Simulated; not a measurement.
Results of a calculation; reference values are marked as such.
The radium ion Ra55+, 33 electrons, occupied as [Ar] 3d10 4s2 4p3.

Code: a radial shooting solver on a logarithmic mesh with Libxc functionals. Model: non-relativistic Kohn-Sham, PBE, spin-polarised, spherical densities, point nucleus; open shells are filled with parallel spins first (spin-orbit coupling, left out, can overturn this in heavy ions); relativity is left out, which matters for an element this heavy.

Energy parts (hartree):
part                       energy
total                 -20739.1465
kinetic                20737.3144
electron-nucleus      -44896.2254
Hartree                 3703.2459
exchange-correlation    -283.4814

Orbitals (lengths in bohr, moments of r in powers of bohr; <r^-3> diverges for s and p1/2):
| orbital | occ. | eigenvalue (hartree) | <r^-3> | <r> | <r^4> | <r^2> |
|---|---|---|---|---|---|---|
| 1s up | 1 | -3477.886 | - | 0.01719 | 3.922e-07 | 0.0003947 |
| 1s down | 1 | -3477.748 | - | 0.01719 | 3.922e-07 | 0.0003947 |
| 2s up | 1 | -688.9609 | - | 0.07194 | 0.00006129 | 0.006060 |
| 2s down | 1 | -688.8894 | - | 0.07194 | 0.00006127 | 0.006059 |
| 2p up | 3 | -669.6713 | 24560 | 0.06069 | 0.00003805 | 0.004453 |
| 2p down | 3 | -669.5517 | 24550 | 0.06069 | 0.00003805 | 0.004454 |
| 3s up | 1 | -248.3001 | - | 0.1764 | 0.001828 | 0.03536 |
| 3s down | 1 | -248.1688 | - | 0.1763 | 0.001822 | 0.03531 |
| 3p up | 3 | -239.3310 | 5757 | 0.1671 | 0.001577 | 0.03219 |
| 3p down | 3 | -239.1838 | 5758 | 0.1671 | 0.001572 | 0.03216 |
| 3d up | 5 | -222.9618 | 1041 | 0.1448 | 0.0009924 | 0.02427 |
| 3d down | 5 | -222.8314 | 1041 | 0.1447 | 0.0009893 | 0.02425 |
| 4s up | 1 | -124.6939 | - | 0.3394 | 0.02286 | 0.1292 |
| 4s down | 1 | -124.0161 | - | 0.3396 | 0.02295 | 0.1294 |
| 4p up | 3 | -120.6442 | 2000 | 0.3340 | 0.02208 | 0.1260 |
| 4p down | 0 | -119.9736 | 2002 | 0.3341 | 0.02216 | 0.1262 |

The highest occupied level is 4p up at -3282.9 eV. Virial ratio -V/T = 2.00009.

The calculation behind this needed 0.12 s (wall time) on one thread (processor not recorded).
